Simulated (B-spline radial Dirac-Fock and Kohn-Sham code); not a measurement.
## Magnetic form factor of the 5f shell of Pa

System: atomic protactinium, 1s2 2s2 2p6 3s2 3p6 3d10 4s2 4p6 4d10 4f14 5s2 5p6 5d10 5f2 6s2 6p6 6d1 7s2.

Input of the calculation (task.json; shells as n, l, electrons):

```json
{"items": [{
  "Z": 91,
  "q": 0,
  "cfg": [[1, 0, 2], [2, 0, 2], [2, 1, 6], [3, 0, 2], [3, 1, 6], [3, 2, 10], [4, 0, 2], [4, 1, 6], [4, 2, 10], [4, 3, 14], [5, 0, 2], [5, 1, 6], [5, 2, 10], [5, 3, 2], [6, 0, 2], [6, 1, 6], [6, 2, 1], [7, 0, 2]],
  "A": 231,
  "rrms": 5.6995,
  "do": ["scatter"],
  "s": [0.0, 0.05, 0.1, 0.15, 0.2, 0.25, 0.3, 0.35, 0.4, 0.45, 0.5, 0.6, 0.7, 0.8, 0.9, 1.0, 1.1, 1.2, 1.4, 1.6, 1.8, 2.0, 2.5, 3.0, 3.5, 4.0, 5.0, 6.0],
  "pz": [0, 0.1, 0.2, 0.3, 0.4, 0.5, 0.6, 0.8, 1.0, 1.2, 1.4, 1.6, 1.8, 2.0, 2.5, 3.0, 4.0, 5.0, 7.0, 10.0, 15.0, 20.0, 30.0, 40.0, 60.0, 100.0],
  "hv_scatter": [1000, 2000, 5000, 8047.8, 10000, 17479.3, 20000, 30000, 50000, 100000, 200000, 500000, 1000000]
}]}
```

Launch: `python xray_run.py task.json out`

Calculated with an atomic code on a B-spline grid, using Dirac-Fock orbitals of the configuration average with a finite nucleus. ⟨j_K⟩ is the integral of the 5f radial density with the spherical Bessel function j_K(4πsr), s = sin θ/λ.

```
s (Å⁻¹)     ⟨j0⟩     ⟨j2⟩     ⟨j4⟩    ⟨j6⟩
      0   1.0000   0.0000   0.0000  0.0000
   0.05   0.9474   0.0207   0.0002  0.0000
    0.1   0.8106   0.0712   0.0032  0.0001
   0.15   0.6346   0.1280   0.0121  0.0010
    0.2   0.4594   0.1730   0.0269  0.0036
   0.25   0.3083   0.1988   0.0450  0.0083
    0.3   0.1899   0.2059   0.0631  0.0149
   0.35   0.1037   0.1981   0.0788  0.0228
    0.4   0.0453   0.1803   0.0906  0.0312
   0.45   0.0088   0.1571   0.0980  0.0393
    0.5  -0.0115   0.1317   0.1012  0.0465
    0.6  -0.0222   0.0835   0.0973  0.0571
    0.7  -0.0141   0.0457   0.0843  0.0619
    0.8  -0.0017   0.0204   0.0674  0.0614
    0.9   0.0088   0.0056   0.0504  0.0571
      1   0.0154  -0.0016   0.0353  0.0504
    1.1   0.0184  -0.0038   0.0231  0.0426
    1.2   0.0187  -0.0031   0.0138  0.0347
    1.4   0.0146   0.0015   0.0030  0.0206
    1.6   0.0088   0.0058  -0.0008  0.0105
```

Radial moments of the shell: ⟨r²⟩ = 2.965, ⟨r⁴⟩ = 20.72, ⟨r⁶⟩ = 319.7 in powers of bohr.
